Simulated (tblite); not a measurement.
Compound: C4H6O4S.
Atom-mapped SMILES: `[CH3:1][S:2](=[O:3])(=[O:4])[C@@H:5]1[CH2:6][C:7](=[O:8])[O:9]1` (hydrogens: H10, H11, H12 on C1; H13 on C5; H14, H15 on C6)

Structure used (GFN2-xTB), in Å, numbered top down from 1:
```xyz
15
C4H6O4S angstrom
C      2.1624    0.4955   -0.0424
S      0.9416   -0.4085    0.9337
O      1.2299   -0.2637    2.3323
O      0.7909   -1.7341    0.4101
C     -0.6344    0.4968    0.5900
C     -1.8353   -0.4402    0.5422
C     -1.7616   -0.1604   -0.9468
O     -2.3317   -0.4867   -1.9283
O     -0.7051    0.7100   -0.8167
H      1.7751    0.5855   -1.0489
H      2.3106    1.4620    0.4201
H      3.0783   -0.0822   -0.0316
H     -0.6735    1.4118    1.1768
H     -2.7444   -0.1076    1.0364
H     -1.6072   -1.4702    0.8115
```

Level: GFN2-xTB in tblite, geometry and Hessian alike; calculated harmonic values, unscaled, isolated species. This tight-binding method is rough: wavenumbers can miss measured ones by several per cent, in bad cases by 10 to 20. One conformer, not necessarily the lowest.

Harmonic wavenumbers (cm⁻¹): 39.8, 69.3, 112.1, 158.3, 216.7, 262.8, 284.0, 323.2, 437.7, 469.2, 494.2, 512.3, 630.2, 723.0, 754.8, 847.2, 864.2, 907.1, 948.4, 998.4, 1011.4, 1050.6, 1085.7, 1117.9, 1151.0, 1184.4, 1196.1, 1265.8, 1270.3, 1386.3, 1409.2, 1418.1, 1913.7, 2995.9, 3017.7, 3030.0, 3065.9, 3083.0, 3093.3.

A = 3031, B = 1008, C = 947.4 MHz; mass 149.999 u (most abundant isotopes); point group C1, symmetry number 1.

Problem. Zero-point energy?

Solution. ½Σν̃ = 22400 cm⁻¹ = 267.96 kJ/mol.

Problem. Give the ideal-gas entropy at 500 K and 1 bar in the rigid-rotor, harmonic-oscillator model (classical rotation).

Solution. Translation 182.09, rotation 128.19, vibration 186.64: S = 496.9 J/(mol K).

Problem. And Cp and H(500 K) − H(0)?

Solution. Cp = 209.85 J/(mol K), of which vibrations give 176.59 (their classical limit is 39 R = 324.3); H(500 K) − H(0) = 63.79 kJ/mol without the zero-point energy, 47.16 from vibrations.

Problem. What must be added to the electronic energy to get the Gibbs energy at 500 K and 1 bar?

Solution. ZPE + [H(500 K) − H(0)] − T·S = 267.96 + 63.79 − 248.46 = 83.29 kJ/mol.

Problem. How do the functions run with temperature in this model?

Solution. 
```tsv
T (K)	S (J/(mol K))	Cp (J/(mol K))	H − H(0) (kJ/mol)	G − H(0) (kJ/mol)	ln q(vib)
50	247.3	53.4	2.10	-10.26	0.58
100	290.7	74.0	5.29	-23.78	1.72
298.15	404.8	147.7	27.29	-93.41	6.43
373.15	440.8	173.7	39.35	-125.13	8.18
750	591.7	256.5	122.62	-321.15	16.56
1000	669.7	284.9	190.56	-479.12	21.53
```

q(vib) and H(0) count from the zero-point level.

Problem. Which modes carry the vibrational entropy at 500 K?

Solution. 39.8 cm⁻¹: 26.34; 69.3 cm⁻¹: 21.73; 112.1 cm⁻¹: 17.76; 158.3 cm⁻¹: 14.92; 216.7 cm⁻¹: 12.37; 262.8 cm⁻¹: 10.83 J/(mol K); the other 33 give 82.68 together.

Hindered rotation and anharmonicity are outside this model. Other conformers, if any are populated, would add a mixing term that is left out. The structure is chiral; the term R ln 2 for an equal mix with its mirror image is left out.

Hardware: Arm Neoverse N1, one thread, shared host with 32 logical CPUs at a one-minute load of 24. Cost: 0.78 s wall. The figure is for the frequency step alone.
